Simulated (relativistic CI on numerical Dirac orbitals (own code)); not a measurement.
Electric-dipole transitions in Fm50+

Method of calculation: Dirac-Coulomb-Breit CI, KLI orbitals optimised for each configuration, QED by a radiative potential, unscaled Slater integrals (own radial code, finite nucleus).

CI space (outside the closed core [Ar] 3d10): 4s2 4p6 4d10 4f4, 4s2 4p6 4d9 4f5, 4s2 4p6 4d10 4f3 5s, 4s2 4p5 4d10 4f5, 4s2 4p6 4d10 4f3 5p, 4s2 4p6 4d10 4f2 5s2, 4s 4p6 4d10 4f5, 4s2 4p6 4d9 4f4 5s, 4s2 4p6 4d10 4f2 5s 5p, 4s2 4p6 4d10 4f3 5d, 4s2 4p6 4d9 4f3 5s2, 4s2 4p6 4d10 4f2 5p2, 4s2 4p6 4d10 4f2 5s 5d, 4s2 4p6 4d10 4f3 5f, 4s2 4p6 4d10 4f2 5p 5d, 4p6 4d10 4f6, 4s2 4p6 4d10 4f3 5g, 4s2 4p6 4d10 4f3 6s, 4s2 4p5 4d10 4f3 5s2, 4s2 4p6 4d10 4f3 6d. Levels of other configurations are missing.

| λ vac (Å) | Lower | Upper | A (s⁻¹) | log gf | S velocity/length |
| --- | --- | --- | --- | --- | --- |
| 29.938 | 4s2 4p6 4d10 4f4 5I_4 [1] | 4s2 4p6 4d9 4f5 3I°_5 [395] | 1.07e+11 | -0.80 | 0.73 |
| 30.321 | 4s2 4p6 4d10 4f4 5I_4 [1] | 4s2 4p6 4d9 4f5 3I°_5 [346] | 9.89e+11 | 0.18 | 0.71 |
| 30.359 | 4s2 4p6 4d10 4f4 5I_4 [1] | 4s2 4p6 4d9 4f5 5K°_5 [339] | 2.23e+12 | 0.53 | 0.71 |
| 30.424 | 4s2 4p6 4d10 4f4 5I_4 [1] | 4s2 4p6 4d9 4f5 3I°_5 [335] | 7.79e+11 | 0.08 | 0.71 |
| 30.611 | 4s2 4p6 4d10 4f4 5I_4 [1] | 4s2 4p6 4d9 4f5 3H°_4 [317] | 6.66e+11 | -0.07 | 0.69 |
| 30.718 | 4s2 4p6 4d10 4f4 5I_4 [1] | 4s2 4p6 4d9 4f5 5I°_4 [302] | 1.07e+12 | 0.13 | 0.69 |
| 31.221 | 4s2 4p6 4d10 4f4 3F_2 [2] | 4s2 4p6 4d9 4f5 3D°_1 [305] | 1.01e+12 | -0.35 | 0.68 |
| 31.418 | 4s2 4p6 4d10 4f4 3F_2 [2] | 4s2 4p6 4d9 4f5 3P°_2 [288] | 3.08e+11 | -0.64 | 0.71 |
| 31.427 | 4s2 4p6 4d10 4f4 5I_5 [3] | 4s2 4p6 4d9 4f5 3I°_5 [385] | 1.22e+11 | -0.70 | 0.67 |
| 31.485 | 4s2 4p6 4d10 4f4 5I_5 [3] | 4s2 4p6 4d9 4f5 3H°_6 [374] | 2.36e+11 | -0.34 | 0.70 |
| 31.551 | 4s2 4p6 4d10 4f4 5I_5 [3] | 4s2 4p6 4d9 4f5 3I°_5 [368] | 1.14e+11 | -0.73 | 0.68 |
| 31.565 | 4s2 4p6 4d10 4f4 3F_2 [2] | 4s2 4p6 4d9 4f5 3F°_2 [271] | 3.90e+11 | -0.54 | 0.70 |
| 31.581 | 4s2 4p6 4d10 4f4 5I_5 [3] | 4s2 4p6 4d9 4f5 3I°_6 [364] | 3.35e+11 | -0.19 | 0.70 |
| 31.682 | 4s2 4p6 4d10 4f4 5I_4 [1] | 4s2 4p6 4d9 4f5 3G°_3 [204] | 6.02e+11 | -0.20 | 0.67 |
| 31.767 | 4s2 4p6 4d10 4f4 3F_2 [2] | 4s2 4p6 4d9 4f5 3F°_2 [249] | 2.42e+11 | -0.74 | 0.67 |
| 31.800 | 4s2 4p6 4d10 4f4 3K_6 [7] | 4s2 4p6 4d9 4f5 3I°_7 [397] | 1.18e+11 | -0.57 | 0.70 |
| 31.809 | 4s2 4p6 4d10 4f4 5I_5 [3] | 4s2 4p6 4d9 4f5 5H°_4 [342] | 3.19e+11 | -0.36 | 0.67 |
| 31.896 | 4s2 4p6 4d10 4f4 3K_6 [7] | 4s2 4p6 4d9 4f5 3I°_7 [382] | 1.96e+11 | -0.35 | 0.69 |
| 31.898 | 4s2 4p6 4d10 4f4 5I_4 [5] | 4s2 4p6 4d9 4f5 5D°_3 [365] | 2.44e+11 | -0.58 | 0.67 |
| 31.959 | 4s2 4p6 4d10 4f4 3L_7 [8] | 4s2 4p6 4d9 4f5 3L°_8 [388] | 1.51e+11 | -0.40 | 0.69 |

Terms are leading LS components. Brackets give the number of a level in order of energy, since labels repeat. The list gives strong lines, with weight on those to low levels, among the lowest 400 of 9864 levels, so that lines to higher ones, which can be the strongest, are missing. Levels whose partners in the same complex of configurations lie outside the list can be far off, and so can their lines. Rates are taken at the computed energies, electric ones in the length gauge. A velocity-to-length ratio far from 1 marks an uncertain rate.

At this charge energies of transitions that change n are usually good to better than 1 %, and those within a shell (Δn = 0) to a few per cent.

LS names give the leading component of a level, which can be under half, so a name can repeat, a term be missing and a line seem to break the LS rules.

The calculation behind this needed 14 s on one thread (processor not recorded).
